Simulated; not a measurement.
Reactions of `C[O][Zr]([F])([F])[Br]`.

Gas-phase electronic energies from the program, PBE0-D4/def2-TZVP geometries. CBS: MP2 limit from def2 TZ/QZ plus the TZ coupled-cluster correction, frozen cores. This one scheme is used for every species. Elements past krypton have def2 core potentials. For Br, Sn, Zr outer-core shells are correlated without core-valence functions, which leaves a few kJ/mol of doubt a bond. Scalar relativity is left out up to krypton. Each species was taken in one conformer, which may not be the lowest.

Order these by ΔE at CCSD(T)/CBS, lowest first. (Estimate.)
A. `C[O][Zr]([F])([F])[Br]` + `N=C=C=O` → `CN=C=C=O` + `[OH][Zr]([F])([F])[Br]`
B. `C[O][Zr]([F])([F])[Br]` + `[OH][SnH]([Br])[Br]` → `[F][Zr]([F])([Br])[Br]` + `C[O][SnH]([OH])[Br]`
C. `C[O][Zr]([F])([F])[Br]` + `NB(O)F` → `[OH][Zr]([F])([F])[Br]` + `COB(N)F`

A (-0.30 eV), C (+0.07 eV), B (+0.74 eV).

Largest T1 diagnostic: 0.019, for `N=C=C=O`.

Wall times of runs on species here: PBE0-D4/def2-TZVP vibrational analysis (7 runs), 32 s to 3.4 min each. They ran on 2 to 4 threads of various Arm Neoverse and Intel Xeon processors (where recorded), plus one NVIDIA H100 GPU for one of the runs. Some shared hosts and GPUs; development build.
